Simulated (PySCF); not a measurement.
In(F)2(OH)(OH2) (F₂H₃InO₂), SMILES O.[F][In]([F])[OH] (of its parts, which are bonded in the computed structure), neutral, multiplicity 1.

Geometry optimised at r2SCAN-D4/def2-SVP. The structure was generated by enumeration; whether it is a known compound was not checked. The def2 effective core potentials stand for the cores of In; spin–orbit coupling is left out. The values are those of a single conformer.

All values below come from PySCF with r2SCAN-D4/def2-SVP.

Frequencies are harmonic and unscaled.

| mode | ν (cm⁻¹) | IR (km/mol) | Raman (Å⁴/amu) | depolarisation | moving atoms (share of kinetic energy) |
|---|---|---|---|---|---|
| 1 | 56 | 5.5 | 0.8 | 0.75 | O 70 %, F 12 %, H 12 % |
| 2 | 101 | 3.1 | 0.6 | 0.74 | F 50 %, O 26 %, In 15 %, H 9 % |
| 3 | 104 | 31.4 | 1.8 | 0.74 | O 47 %, F 33 %, In 12 % |
| 4 | 119 | 13.5 | 1.0 | 0.75 | F 66 %, O 18 %, In 14 % |
| 5 | 185 | 122.0 | 0.2 | 0.53 | F 52 %, O 25 %, In 14 %, H 9 % |
| 6 | 203 | 27.3 | 0.6 | 0.68 | H 87 % |
| 7 | 315 | 29.6 | 0.9 | 0.16 | O 76 %, H 12 %, In 11 % |
| 8 | 347 | 92.0 | 1.4 | 0.73 | H 93 % |
| 9 | 542 | 202.7 | 1.0 | 0.44 | H 82 %, O 14 % |
| 10 | 563 | 18.6 | 14.2 | 0.03 | F 80 %, O 15 % |
| 11 | 598 | 52.7 | 9.4 | 0.24 | F 47 %, O 39 %, In 11 % |
| 12 | 630 | 87.9 | 2.5 | 0.68 | F 43 %, O 35 %, In 20 % |
| 13 | 747 | 154.6 | 3.7 | 0.67 | H 87 %, O 8 % |
| 14 | 824 | 70.4 | 1.3 | 0.75 | H 93 % |
| 15 | 1603 | 73.5 | 4.0 | 0.72 | H 93 % |
| 16 | 3572 | 141.0 | 41.1 | 0.08 | H 95 % |
| 17 | 3823 | 126.4 | 41.7 | 0.36 | H 94 % |
| 18 | 3832 | 65.8 | 124.7 | 0.23 | H 94 % |
